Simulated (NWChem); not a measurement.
```csv
,SMILES,formula,geometry optimised at
A,ClC(Br)Br,CHBr2Cl,PBE-D3(BJ)/def2-SVP
B,[MgH][SiH3],MgSiH4,PBE-D3(BJ)/def2-SVP
C,CSCC=O,C3H6OS,PBE0/def2-SVP
D,[OH][Ga]([SH])[SH],GaH3S2O,PBE0/def2-SVP
```

### Question
Rank by dipole moment, lowest first, as NWChem gives it at Hartree-Fock/6-311G**. Flexible species stand in one conformer each, which need not be the lowest.

### Answer
B (0.75 D), A (1.21 D), C (1.52 D), D (2.43 D)
